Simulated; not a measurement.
A set of 12 reactions (group exchange), with CCSD(T)/CBS values in kJ/mol:

```
                                                                                      reaction     ΔE
                                  `C=C(C)[C](=N)[AlH2]` + `C#C` → `C#CC(=C)C` + `N=[CH][AlH2]`   -3.8
                                                       `CC(O)(O)F` + `CF` → `OC(O)(F)CF` + CH₄   -9.8
                         `N/[C]([AlH2])=C\C=O` + `F/C=C/F` → `O=C/C(F)=C/F` + `C=[C](N)[AlH2]`    9.3
`CC[N]([GeH3])[SiH2]Cl` + `C=C[Si](Cl)(Cl)Cl` → `Cl[SiH2]/C=C\[Si](Cl)(Cl)Cl` + `CC[NH][GeH3]`   89.5
                                                          `CC(Cl)C=N` + CH₄ → `CC(C)C=N` + HCl   -8.5
                         `BN([SiH3])C=C` + `[SiH3][SnH3]` → `[BH2][SnH2][SiH3]` + `C=CN[SiH3]`  143.1
                       `[OH][AlH][SiH2]O` + `[SiH3][SeH]` → `[OH][AlH][SiH2][SeH]` + `O[SiH3]`  -22.2
                               `N[BH][GeH]([OH])[F]` + `N=CO` → `[OH][GeH]([OH])[F]` + `N=CBN`  -50.1
                                                       `N#CCCl` + `CCCCl` → `ClCCCCCl` + `C#N`   -4.6
                                                      `SC[TeH]` + `C=NC` → `C=NC[TeH]` + CH₃SH   -6.5
                                               `CC(=O)OBCl` + `C=CCS` → `SBCl` + `C=CCOC(C)=O`   45.4
         `[OH][Ga]([SH])[O][SiH3]` + `[BH2][GaH2]` → `[SiH3][BH][GaH2]` + `[OH][Ga]([OH])[SH]`  104.4
```

Gas-phase electronic energies from the program, PBE0-D4/def2-TZVP geometries. CCSD(T)/CBS is the MP2 limit (def2-TZVPP, def2-QZVPP) plus CCSD(T) − MP2 in def2-TZVPP, frozen cores. This one scheme is used for every species. Double bonds are as drawn, so ΔE can hold a change between cis and trans. Functionals use def2-TZVPP. B3LYP here is the variant with VWN-RPA as its local correlation; programs differ in this. def2 core potentials past Kr. For Ga, Ge, Se, Sn, Te outer-core shells are correlated without core-valence functions, which leaves a few kJ/mol of doubt a bond. Scalar relativity is left out up to krypton. One conformer a species, not always the lowest.

(1) Give the mean, mean absolute and largest difference (level minus CCSD(T)/CBS, kJ/mol) for: r2SCAN-D4, B2PLYP, r2SCAN, PBE0, B3LYP, HF/def2-TZVPP, MP2/def2-TZVPP, SCS-MP2/def2-TZVPP, CCSD/def2-TZVPP, CCSD(T)/def2-TZVPP, HF/def2-QZVPP, SCS-MP2/def2-QZVPP, HF/CBS(def2), MP2/CBS(def2). (An estimate is asked.)

The largest T1 diagnostic in the set is 0.016, for `N/[C]([AlH2])=C\C=O` (customary mark 0.02).

CCSD(T)/CBS is a level of theory with its own doubt, and the functionals carry their triple-zeta basis error, so these figures describe this set and don't rank the functionals.

Results:

(1) The program gave:
```csv
level,mean,mean absolute,largest
r2SCAN-D4,-0.1,5.6,14.4
B2PLYP,1.4,3.5,10.4
r2SCAN,-0.1,5.9,14.2
PBE0,-0.6,7.4,18.4
B3LYP,1.4,6.0,16.6
HF/def2-TZVPP,2.3,9.0,28.9
MP2/def2-TZVPP,0.8,2.6,8.5
SCS-MP2/def2-TZVPP,1.2,3.5,13.4
CCSD/def2-TZVPP,-0.1,2.4,4.6
CCSD(T)/def2-TZVPP,-0.2,1.5,4.0
HF/def2-QZVPP,2.6,9.7,31.0
SCS-MP2/def2-QZVPP,1.3,3.5,13.2
HF/CBS(def2),2.7,9.8,31.3
MP2/CBS(def2),1.0,2.0,7.2
```

Wall times of runs on species here (2 to 16 atoms): PBE0-D4/def2-TZVPP single point (47 runs), 0.2 to 4.8 s each on 2 to 4 threads, plus one NVIDIA H100 GPU for 5 of the runs; r2SCAN-D4/def2-TZVPP single point (47 runs), 0.6 to 9.5 s each on 2 to 4 threads, plus one NVIDIA H100 GPU for 5 of the runs; CCSD(T)/def2-QZVPP single point (10 runs), 0.95 s to 9.2 min each on 2 to 4 threads, plus one NVIDIA H100 GPU for 2 of the runs; PBE0-D4/def2-TZVP relaxation (47 runs), 0.65 s to 2.3 min each on 2 to 4 threads, plus one NVIDIA H100 GPU for 7 of the runs; CCSD(T)/def2-TZVPP single point (47 runs), 0.25 s to 7.8 min each on 2 to 4 threads, plus one NVIDIA H100 GPU for 8 of the runs; PBE0-D4/def2-TZVP vibrational analysis (36 runs), 1.5 s to 4.1 min each on 2 to 4 threads, plus one NVIDIA H100 GPU for 5 of the runs. They ran on various AMD EPYC, Arm Neoverse and Intel Xeon processors (where recorded). Some hosts and some GPUs were shared with other jobs. The program was a development build.
